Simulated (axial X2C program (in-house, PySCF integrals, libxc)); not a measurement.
# Working with the constants of RgH⁻

A bond curve at the PBE0 level, 2c, was computed with an in-house relativistic program for diatomic molecules (basis Rg dyall-acv3z [15s17p13d8f4g], H dyall-av3z [7s3p2d] (cores contracted in-house)) for the state Ω = 1/2 (⟨Sz⟩ = 0.36, ⟨Lz⟩ = 0.14 at PBE0). Its fit gives Re = 1.6068 Å, ωe = 2071.6 cm⁻¹, ωexe = 64.2 cm⁻¹ and αe = 2.657e-01 cm⁻¹; the masses are 282.0000 and 1.0078 u. Two-component means X2C with spin–orbit coupling and atomic mean-field Coulomb and Gaunt terms.

Question: Find the reduced mass, Be and the force constant.

Answer: From the PBE0 values: μ = 1.0042 u. Be = 16.8576/(μ Re²) = 6.502 cm⁻¹. k = 5.8918×10⁻⁷ μ ωe² = 2.54 mdyn/Å.

Question: Estimate the centrifugal constant by the Kratzer relation.

Answer: D = 4Be³/ωe² = 2.56e-04 cm⁻¹.

Question: Scale the constants to the deuteride (D 2.0141 u) within the Born–Oppenheimer picture.

Answer: ρ = √(μH/μD) = 0.7086; ωe = 1468.0, ωexe = 32.2, Be = 3.265 cm⁻¹; the zero-point energy falls by 294 cm⁻¹.

Question: Where do the fundamental and the first overtone lie?

Answer: ν(1←0) = ωe − 2ωexe = 1943.2 cm⁻¹; ν(2←0) = 2ωe − 6ωexe = 3758.0 cm⁻¹.

Question: A Morse curve ties αe to the other constants (Pekeris). How well does that hold?

Answer: αe(Morse) = 6Be²/ωe × (√(ωexe/Be) − 1) = 2.623e-01 cm⁻¹; the PBE0 curve gives 2.657e-01 cm⁻¹, a ratio of 0.99.

The state is a single determinant with fixed occupations, the lowest that a limited PBE0 search found. Density functionals use the spin component along the axis (collinear). The highest occupied level of some functionals is positive through self-interaction error; at Hartree–Fock it is bound.

Timing: the run behind this (2 atoms in its input) took 27 s of wall time on one thread of Arm Neoverse N1. The host was shared with other jobs.
